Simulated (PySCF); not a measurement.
**Spectroscopy problems**

[PySCF 2.14: σ from GIAO-PBE0/pcSseg-1; spin–spin couplings from B3LYP/pcJ-1 (spin–dipole term left out of most H,H and C,H couplings); coordinates at the PBE0-D3(BJ)/def2-SVP level; one computed conformer; no relativistic terms; fast rotation and ring inversion assumed for equivalent nuclei; in vacuum]

Chemical shifts δ = σref − σ; 1H (31.27 ppm), 13C (184.41 ppm) against TMS, all at this level. Multiplet labels drop J under 1 Hz and among equivalent protons, and merge close values. Unscaled 3J(H,H) run several per cent high. Vicinal couplings that depend on rotamer populations or ring flexing (ring, CH–CH, X–H and H–F types) are those of the one conformer. Couplings to H on boron are left out. Carbons bonded to boron are broad in practice. Shifts are as computed. Against solution values, carbons near 30 ppm lie about +2 ppm off and those near 130 ppm about +5 ppm. Of 1313 compounds with measured shifts, 239 miss one by over three times the rms of a fit or turn the order of signals round; such compounds aren't used in these exercises.

**Question.** C4H9B. 1H NMR (600 MHz, computed): δ 6.74 (br, 1H), 6.67 (dq, J = 5.2, 2.2 Hz, 1H), 6.35 (dq, J = 5.2, 1.9 Hz, 1H), 2.05 (t, J = 2.0 Hz, 3H), 1.04 (s, 3H). 13C{1H} NMR (computed): δ 160.3 (C), 157.0 (CH2), 23.8 (CH3), 12.5 (CH3). Give a structure.

**Answer.** SMILES C=C(C)BC. 4 carbon signals for 4 carbons: no two carbons are equivalent. Carbon types of the structure: 1 × C, 1 × CH2, 2 × CH3, leaving 1 H on heteroatoms. δC 160.3: fully substituted alkene carbon; an sp2 carbon of a C=C bond. δC 157.0: terminal =CH2 carbon; as expected for a trigonal carbon in a double bond. δH 6.67, 6.35: hydrogen on a terminal =CH2 carbon; a vinylic proton, deshielded by the sp2 carbon and the C=C anisotropy. δH 2.05: hydrogen on an allylic methyl carbon; allylic position. The protons at 6.74 and 1.04 share a coupling of 5.4 Hz (vicinal). The protons at 6.67 and 6.35 share a coupling of 5.2 Hz (geminal).

This is the structure that produced the data.

**Question.** C4H9B. 1H NMR (400 MHz, computed): δ 6.20 (br, 1H), 1.11 (s, 3H), 1.03 (m, 2H), 0.85 (m, 2H), 0.62 (tt, J = 9.7, 6.0 Hz, 1H). 13C{1H} NMR (computed): δ 15.5 (CH), 14.6 (CH3), 10.6 (CH2). What is it?

**Answer.** `CBC1CC1`. 3 carbon signals for 4 carbons: some carbons are equivalent by symmetry or fast rotation. Carbon types of the structure: 1 × CH, 2 × CH2, 1 × CH3, leaving 1 H on heteroatoms. δC 15.5, 10.6: three-membered-ring carbon; carbons of three-membered rings are unusually shielded. δH 6.20: hydrogen on a boron bonded to 2 C. δH 1.11: hydrogen on a methyl carbon bonded to B. δH 1.03, 0.85, 0.62: hydrogen on a three-membered-ring carbon; cyclopropane-type protons are shielded by the ring. The protons at 1.11 and 6.20 share a coupling of 5.2 Hz (vicinal).

The shifts were computed for this structure.

Wall-clock times with 14 atoms in the input: PBE0/pcSseg-1 NMR shielding (2 runs), 8 to 12 s each; B3LYP/pcJ-1 indirect spin-spin coupling (2 runs), 22 to 26 s each. They ran on one thread of Arm Neoverse V2. Each time covers all that its run computed. The hosts were shared with other jobs.
